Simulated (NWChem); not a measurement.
```csv
,SMILES,formula,geometry optimised at
A,[OH][Ge][SH],"GeH2SO, singlet",PBE0/def2-SVP
B,[Al]([Cl])([OH])[F],AlHOClF,PBE0/def2-SVP
C,[NH2][InH][F],InNH3F,PBE0/def2-SVP
D,[F][ZrH]([F])[F],ZrHF3,PBE-D3(BJ)/def2-SVP
```

Question: Rank by dipole moment, lowest first, as NWChem gives it at LC-BLYP (range parameter 0.33 per bohr)/def2-SVP; def2 core potentials past Kr. Flexible species stand in one conformer each, which need not be the lowest.

Answer: D (0.29 D), A (0.80 D), B (1.95 D), C (3.18 D)
